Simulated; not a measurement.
Starting geometry of a relaxation: C3H9Ge (intended: SMILES C[CH][CH2][GeH3]), positions of C2 and Ge4 exchanged.

```xyz
13

C      1.6279     0.9439    -0.2251
C     -1.8432    -0.4133    -0.3093
C     -0.1774    -0.4974     0.8453
Ge     1.0383    -0.3847     0.0525
H      2.5488     0.8594    -0.7967
H      1.8414     1.4771     0.7060
H      0.9294     1.5760    -0.7900
H      1.4109    -1.2512    -0.4693
H     -0.2366    -1.4474     1.3773
H     -0.2570     0.3162     1.5671
H     -1.9627    -1.6363    -1.1603
H     -1.7920     0.7431    -1.2576
H     -3.1275    -0.2853     0.4599
```
Charge 0, spin multiplicity 2.

**Question.** Does this structure survive relaxation with PBE0/def2-TZVP, unrestricted as run, and what comes out?

**Answer.** After 20 energy evaluations the energy has fallen by 1769.5 kJ/mol and it rearranges, SMILES C[CH2][GeH][CH3]. Against the start: Newly counted as bonds: C2–C3 (2.03 → 1.52 Å), C2–H11 (1.49 → 1.09 Å), C2–H12 (1.50 → 1.09 Å), C2–H13 (1.50 → 1.09 Å). The end point (C1): minimum.

Final geometry:
Bond lengths (Å): C1–Ge4 1.967, C1–H5 1.090, C1–H6 1.091, C1–H7 1.093, C2–C3 1.525, C2–H11 1.093, C2–H12 1.093, C2–H13 1.095, C3–Ge4 1.975, C3–H9 1.093, C3–H10 1.093, Ge4–H8 1.555; angles (°): Ge4–C1–H5 110.3, Ge4–C1–H6 110.4, Ge4–C1–H7 110.1, H5–C1–H6 108.7, H5–C1–H7 108.5, H6–C1–H7 108.7, C3–C2–H11 111.5, C3–C2–H12 111.7, C3–C2–H13 111.2, H11–C2–H12 107.5, H11–C2–H13 107.4, H12–C2–H13 107.3, C2–C3–Ge4 113.0, C2–C3–H9 110.7, C2–C3–H10 110.8, Ge4–C3–H9 107.7, Ge4–C3–H10 107.7, H9–C3–H10 106.7, C1–Ge4–C3 111.4, C1–Ge4–H8 109.4, C3–Ge4–H8 109.3.

The intended structure (SMILES C[CH][CH2][GeH3]) lies 76.8 kJ/mol higher at this level. At the end point <S²> = 0.75. Bonds are judged by distance (1.2 times the sum of covalent radii, 1.32 for bridging hydrogen, 1.5 where pieces are held stiffly; atoms across a flat four-ring of two O, N, S or halogen bridges, and doubly bridged s-block atoms, are not joined).
